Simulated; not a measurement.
Problem. All-electron calculation, scalar-relativistic Kohn-Sham, r2SCAN, spin-polarised, spherical densities, finite nucleus; open shells are filled with parallel spins first (spin-orbit coupling, left out, can overturn this in heavy ions); meta-GGA in the generalised Kohn-Sham scheme; Fermi nuclear charge, rms radius of each element as measured or else 0.836 A^(1/3) + 0.57 fm. Program: a radial shooting solver on a logarithmic mesh with Libxc functionals. Each species is in its NIST ground configuration. Rank Sg, Db, Bh, Rf, Hs by mean radius of the outermost orbital (bohr), largest first.

Solution. Rf 3.41, Db 3.29, Sg 3.20, Bh 3.11, Hs 2.92.

Run times: 10 timed runs behind this took 0.44 to 0.46 s of wall time each (median 0.45 s), on one thread (processor not recorded).
